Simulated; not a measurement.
Values are calculated unless marked as measured or tabulated.
All-electron atom: No in [Rn] 5f14 6d1 7s1 (not the ground configuration).

Code: a radial shooting solver on a logarithmic mesh with Libxc functionals. Model: Dirac Kohn-Sham, PBEsol, spin-unpolarised, spherical densities, point nucleus; open shells are shared between the two j in proportion to 2j + 1.

Energy parts (hartree):
total: -36803.3507
kinetic: 48517.2872
electron-nucleus: -98263.3495
Hartree: 13518.2730
exchange-correlation: -575.5614

Orbitals (lengths in bohr, moments of r in powers of bohr):
orbital  occ.  eigenvalue (hartree)       <r^4>   <1/r>
1s1/2       2             -5510.673   1.096e-07   151.4
2s1/2       2             -1071.902  0.00001405   39.21
2p1/2       2             -1036.134   7.773e-06   38.98
2p3/2       4             -797.3905  0.00001799   25.71
3s1/2       2             -278.9472   0.0005006   14.01
3p1/2       2             -262.8501   0.0004168   13.87
3p3/2       4             -206.3580   0.0007654   10.34
3d3/2       4             -182.2628   0.0004711   10.24
3d5/2       6             -171.6093   0.0005554   9.621
4s1/2       2             -75.01467    0.009684   5.997
4p1/2       2             -67.58301    0.009624   5.870
4p3/2       4             -52.10709     0.01643   4.661
4d3/2       4             -40.74316     0.01624   4.490
4d5/2       6             -38.03630     0.01865   4.270
4f5/2       6             -23.05544     0.01691   4.038
4f7/2       8             -22.29454     0.01805   3.955
5s1/2       2             -17.32622      0.1546   2.731
5p1/2       2             -14.23588      0.1775   2.611
5p3/2       4             -10.15108      0.3088   2.144
5d3/2       4              -5.72580      0.4676   1.924
5d5/2       6              -5.12849      0.5497   1.833
5f5/2       6              -0.26840       4.482   1.301
5f7/2       8              -0.18275       6.155   1.252
6s1/2       2              -2.35255       3.873   1.124
6p1/2       2              -1.43529       6.431  0.9918
6p3/2       4              -0.82848       15.34  0.7798
6d3/2     0.4              -0.03219        1251  0.3551
6d5/2     0.6              -0.01931        3129  0.2949
7s1/2       1              -0.16606       416.5  0.3359

The highest occupied level is 6d5/2 at -0.525 eV. Summed over all electrons, <r^2> = 96.78 bohr^2, which gives a Langevin (diamagnetic) susceptibility term of -76.7 x 10^-6 cm^3/mol. The density falls to 0.001 e/bohr^3 at r = 4.86 bohr.

The run behind this needed 0.26 s of wall time on one thread (processor not recorded).
